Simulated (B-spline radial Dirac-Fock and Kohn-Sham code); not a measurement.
Magnetic form factor of the 6d shell of Bh⁶⁺

System: bohrium as Bh⁶⁺ in the configuration [Rn] 5f14 6d1 (predicted ground configuration).

Input of the calculation (task.json; shells as n, l, electrons):

```json
{"items": [{
  "Z": 107,
  "q": 6,
  "cfg": [[1, 0, 2], [2, 0, 2], [2, 1, 6], [3, 0, 2], [3, 1, 6], [3, 2, 10], [4, 0, 2], [4, 1, 6], [4, 2, 10], [4, 3, 14], [5, 0, 2], [5, 1, 6], [5, 2, 10], [5, 3, 14], [6, 0, 2], [6, 1, 6], [6, 2, 1]],
  "A": 270,
  "rrms": 5.9733,
  "do": ["scatter"],
  "s": [0.0, 0.05, 0.1, 0.15, 0.2, 0.25, 0.3, 0.35, 0.4, 0.45, 0.5, 0.6, 0.7, 0.8, 0.9, 1.0, 1.1, 1.2, 1.4, 1.6, 1.8, 2.0, 2.5, 3.0, 3.5, 4.0, 5.0, 6.0],
  "pz": [0, 0.1, 0.14, 0.2, 0.29, 0.41, 0.58, 0.83, 1.2, 1.7, 2.4, 3.4, 4.8, 6.9, 9.8, 14.0, 20.0, 28.0, 40.0, 57.0, 81.0],
  "hv_scatter": [1000, 5000, 17479.3, 20000, 30000, 100000, 200000, 1000000]
}]}
```

Run with: `python xray_run.py task.json out`

Level of theory: Dirac-Fock orbitals of the configuration average with a finite nucleus; an atomic code on a B-spline grid. ⟨j_K⟩ is the integral of the 6d radial density with the spherical Bessel function j_K(4πsr), s = sin θ/λ.

| s (Å⁻¹) | ⟨j0⟩ | ⟨j2⟩ | ⟨j4⟩ |
| --- | --- | --- | --- |
| 0 | 1.0000 | 0.0000 | 0.0000 |
| 0.05 | 0.9417 | 0.0230 | 0.0002 |
| 0.1 | 0.7843 | 0.0824 | 0.0028 |
| 0.15 | 0.5713 | 0.1542 | 0.0121 |
| 0.2 | 0.3542 | 0.2126 | 0.0307 |
| 0.25 | 0.1729 | 0.2406 | 0.0570 |
| 0.3 | 0.0472 | 0.2348 | 0.0857 |
| 0.35 | -0.0226 | 0.2025 | 0.1103 |
| 0.4 | -0.0483 | 0.1559 | 0.1258 |
| 0.45 | -0.0456 | 0.1068 | 0.1301 |
| 0.5 | -0.0290 | 0.0633 | 0.1240 |
| 0.6 | 0.0093 | 0.0073 | 0.0917 |
| 0.7 | 0.0292 | -0.0108 | 0.0527 |
| 0.8 | 0.0301 | -0.0076 | 0.0222 |
| 0.9 | 0.0213 | 0.0023 | 0.0044 |
| 1 | 0.0107 | 0.0107 | -0.0028 |
| 1.1 | 0.0025 | 0.0152 | -0.0031 |
| 1.2 | -0.0022 | 0.0157 | -0.0001 |
| 1.4 | -0.0030 | 0.0103 | 0.0068 |
| 1.6 | 0.0010 | 0.0035 | 0.0096 |

Radial moments of the shell: ⟨r²⟩ = 3.246, ⟨r⁴⟩ = 15.41, ⟨r⁶⟩ = 101.0 in powers of bohr.
